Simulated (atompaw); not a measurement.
californium (Cf): one change to a PAW (atompaw) potential, before and after

| Property | Result |
| --- | --- |
| Element | Cf |
| Generator | atompaw 4.2.0.5 |
| Type | PAW |
| Functional | PBE |
| Relativity | scalar-relativistic |
| Frozen core | [Xe] 4f14 5d10 |
| Valence charge | 20 |
| Reference configuration | 5f9.5 6s2 6p6 6d0.5 7s2 7p0 |
| Partial waves | 6s (bound): rc 1.40 bohr; 7s (bound): rc 2.00 bohr; 6p (bound): rc 2.35 bohr; 7p (bound, empty): rc 3.00 bohr; 6d (bound): rc 3.00 bohr; 6d channel at 4.65 Ry: rc 3.00 bohr; 5f (bound): rc 1.35 bohr; 5f channel at 0.95 Ry: rc 1.35 bohr |
| Local potential | bessel scheme, radius 2.95 bohr |
| Core correction | smooth core density matched at 1.85 bohr |
| Augmentation charge | sinc compensation charge, radius 2.70 bohr; PAW radius 3.00 bohr; waves and projectors: custom rrkj gramschmidtortho |

Change: augmentation sinc compensation charge, radius 2.70 bohr; PAW radius 3.00 bohr; waves and projectors: custom polynom vanderbiltortho.

Cutoffs: the cutoffs (Ry, on a coarse ladder) from which the occupation-weighted sum of valence levels, in a spherical-Bessel basis at the reference potential, stays within 10 and 1 mRy of its value at 400 Ry; they do not see the model core or the augmentation charge, which bear on the density cutoff.

Task: What does the change do?

Result: The potential gets neither clearly harder nor softer (110 Ry and 180 Ry → 110 Ry and 180 Ry); the f channel sets the loose cutoff, while the largest relative change is in s, which becomes harder; the range in which the s phases agree narrows (upper end 4.1 → 2.9); the range in which the d phases agree widens (upper end 2.6 → at the end of the scan); neither file shows a bound ghost.

```tsv
quantity	base	changed
cutoff, loose	110 Ry	110 Ry
cutoff, tight	180 Ry	180 Ry
loose cutoff by channel (10 mRy a level)	s 15 Ry, p 12 Ry, d 8 Ry, f 70 Ry	s 30 Ry, p 12 Ry, d 8 Ry, f 70 Ry
bound ghosts	none	none
s: phases at 3.01 bohr within 0.05 rad from the reference energy up to (Ry; the scan ends near 5)	4.1	2.9
p: phases at 3.01 bohr within 0.05 rad from the reference energy up to (Ry; the scan ends near 5)	to the end of the scan	to the end of the scan
d: phases at 3.01 bohr within 0.05 rad from the reference energy up to (Ry; the scan ends near 5)	2.6	to the end of the scan
f: phases at 3.01 bohr within 0.05 rad from the reference energy up to (Ry; the scan ends near 5)	to the end of the scan	to the end of the scan
lowest overlap eigenvalue by channel	s 0.24, p 0.07, d 0.88, f 1.00	s 0.52, p 0.59, d 0.83, f 1.00
```

 The cutoffs see the waves, projectors and local potential, not the compensation charge or the core.

Of two timed runs behind this, the shorter took 9.8 s of wall time and the longer 9.9 s, on one thread (processor not recorded).
